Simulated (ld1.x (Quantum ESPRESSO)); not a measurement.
**Building the RRKJ potential for caesium (Cs) (Wu–Cohen, scalar-relativistic).**

ld1.x (Quantum ESPRESSO) 7.5 was run on this input:

```
&input
   title='Cs', zed=55., rel=1, dft='WC', iswitch=3,
   config='[Xe] 5d0 6s1 6p0',
   nld=3, rlderiv=3.55, eminld=-3.0, emaxld=5.0, deld=0.02
 /
 &inputp
   pseudotype=2, tm=.false., lloc=1,
   nlcc=.true., rcore=2.90,
   file_pseudopw='Cs.UPF', file_wfcaegen='ae.wfc', file_wfcncgen='nc.wfc', file_beta='beta', file_chi='chi'
 /
3
6S  1  0   1.00   0.00  3.05  3.05  0.0
5D  3  2   0.00   0.00  3.25  3.25  0.0
5P  2  1   6.00   0.00  3.20  3.20  0.0
 &test
   configts(1)='5p6 5d0 6s1 6p0'
 /
```

Command:

```bash
ld1.x < Cs.in > Cs.out
```

Resulting log (shortened: banner, matrices, multipoles, cross overlaps and the repeated all-electron block are left out):

```
[... start of the log left out ...]
     s(3S/3S) =  1.000000  <r> =   0.2991  <r2> =    0.1022  r(max) =   0.2739
     s(3P/3P) =  1.000000  <r> =   0.2971  <r2> =    0.1023  r(max) =   0.2672
     s(4S/4S) =  1.000000  <r> =   0.6948  <r2> =    0.5449  r(max) =   0.6409
     s(4P/4P) =  1.000000  <r> =   0.7395  <r2> =    0.6224  r(max) =   0.6738
     s(3D/3D) =  1.000000  <r> =   0.2736  <r2> =    0.0884  r(max) =   0.2215
     s(5S/5S) =  1.000000  <r> =   1.7392  <r2> =    3.4116  r(max) =   1.5375
     s(5P/5P) =  1.000000  <r> =   2.0834  <r2> =    4.9567  r(max) =   1.7863
     s(4D/4D) =  1.000000  <r> =   0.8370  <r2> =    0.8159  r(max) =   0.7172
     s(5D/5D) =  1.000000  <r> =   6.2857  <r2> =   51.8011  r(max) =   3.2959
     s(6S/6S) =  1.000000  <r> =   5.7261  <r2> =   37.4053  r(max) =   4.9168
     s(6P/6P) =  1.000000  <r> =   8.1302  <r2> =   75.8971  r(max) =   6.5546

     ------------------------ End of All-electron run ------------------------

     --------------------- Generating NC pseudopotential ---------------------

      Generating local pot.: lloc=1, matching radius rcloc =   3.2000

      Computing core charge for nlcc:

       r > 2.91 : true rho core
       r < 2.91 : rho core = a sin(br)/r    a=   0.19  b=   0.95

      Integrated core pseudo-charge :   0.70
     Message from routine compute phi:
     negative determinant

      ld=   0.739970 f2ae  0.205457 faenor  0.063389
           0        1252        1251   101.25750379210916

 %%%%%%%%%%%%%%%%%%%%%%%%%%%%%%%%%%%%%%%%%%%%%%%%%%%%%%%%%%%%%%%%%%%%%%%%%%%%%%
     Error in routine compute_chi (1):
     n is too large
 %%%%%%%%%%%%%%%%%%%%%%%%%%%%%%%%%%%%%%%%%%%%%%%%%%%%%%%%%%%%%%%%%%%%%%%%%%%%%%

     stopping ...
```

The run stopped because the Bessel-function wave could not be built (negative determinant in compute_phi), and the routine for χ then failed on it.

The run took about 0.15 s on one core of a shared server CPU.
